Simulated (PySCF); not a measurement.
**Dipole moment and polarisability of `[H]/N=C\[C@@]12C[C@@H]1[C@@H]2CN`**

Species: C6H10N2.
Geometry (GFN2-xTB, Å), atoms numbered from 1 in this order:
```
atom  x, y, z in Å
H1    -3.4436    0.2754   -0.5012
N2    -3.0287    0.4134   -1.4228
C3    -1.7691    0.3282   -1.4449
C4    -0.8722    0.0802   -0.3447
C5    -1.1302   -0.4556    1.0372
C6    -0.1701   -1.1730    0.1517
C7     0.6352   -0.0112   -0.3202
C8     1.5170    0.8304    0.5940
N9     2.8017    0.2164    0.8795
H10   -1.2913    0.4874   -2.4102
H11   -0.7702    0.0889    1.8995
H12   -2.0871   -0.9353    1.2108
H13   -0.2140   -2.1761   -0.2223
H14    1.1020   -0.1464   -1.2978
H15    1.7073    1.7930    0.1098
H16    1.0309    1.0276    1.5498
H17    2.6657   -0.6744    1.3463
H18    3.3078    0.0375    0.0183
```

Level: PBE0/def2-SVPD (PySCF), static field, nuclei fixed, core orbitals frozen in the response. The polarisability tensor in these axes (au):

```
x   107.66  -3.20   9.54
y    -3.20  69.98  -4.60
z     9.54  -4.60  79.69
```

**Question.** Diagonalise the tensor; give its mean and Δα, where Δα² is half the sum of the squared differences of the eigenvalues.

**Answer.** Principal values 68.14, 78.11 and 111.08 au; mean 85.78 au = 12.71 Å³ = 14.14 × 10⁻⁴⁰ C²·m²/J; Δα = 38.92 au (45 % of the mean).

**Question.** What is the dipole moment, and where does it point?

**Answer.** (1.44, -1.72, 0.81) D, 2.38 D in size, pointing from the negative to the positive side. Measured along this direction, the outermost atoms are N2 at the negative end and H17 at the positive end.

**Question.** Find the Langevin capture rate constant for O2+ (31.990 u) meeting this molecule (110.084 u), k = 2.342 × 10⁻⁹ cm³/s × √(α in Å³ / reduced mass in u).

**Answer.** The reduced mass is 24.79 u, so k = 1.68 × 10⁻⁹ cm³/s. The formula leaves out the permanent dipole, which adds to the capture rate.

**Question.** What molar refraction does this α imply?

**Answer.** Lorentz–Lorenz: R = (4π/3)N_A α = 2.5225 cm³/(mol·Å³) × 12.71 Å³ = 32.1 cm³/mol, in the limit of long wavelengths.

**Question.** In a dilute gas of rigid molecules at 250 K, how does the orientational term μ²/3kT compare with the electronic polarisability?

**Answer.** In Gaussian units μ²/3kT = 54.87 Å³ against 12.71 Å³, a ratio of 4.32; the Debye molar polarisation (4π/3)N_A(α + μ²/3kT) is 170.5 cm³/mol, leaving out the vibrational part.

**Question.** Give the principal axes and the span of the nuclei along them.

**Answer.** Largest value along (0.95, -0.11, 0.30), where the nuclei span 6.58 Å; middle along (-0.32, -0.37, 0.87), 3.94 Å; least along (-0.02, 0.92, 0.38), 3.76 Å. The response follows the extents in order.

**Question.** What would n − 1 = 2πNα be for an ideal gas of these molecules at 500 K and 1 atm, electronic part alone?

**Answer.** N = p/kT = 1.4678 × 10¹⁹ cm⁻³, so n − 1 = 2π × N × 12.71 × 10⁻²⁴ cm³ = 1172 × 10⁻⁶ at long wavelengths, for an ideal gas.

Geometry: GFN2-xTB, one conformer, isolated molecule.

Time and hardware: the TDDFT PBE0/def2-SVPD run behind this (18 atoms in its input) took 41 s of wall time on one thread of Arm Neoverse V1, with a peak memory of 0.91 GiB. The host was shared with other jobs.
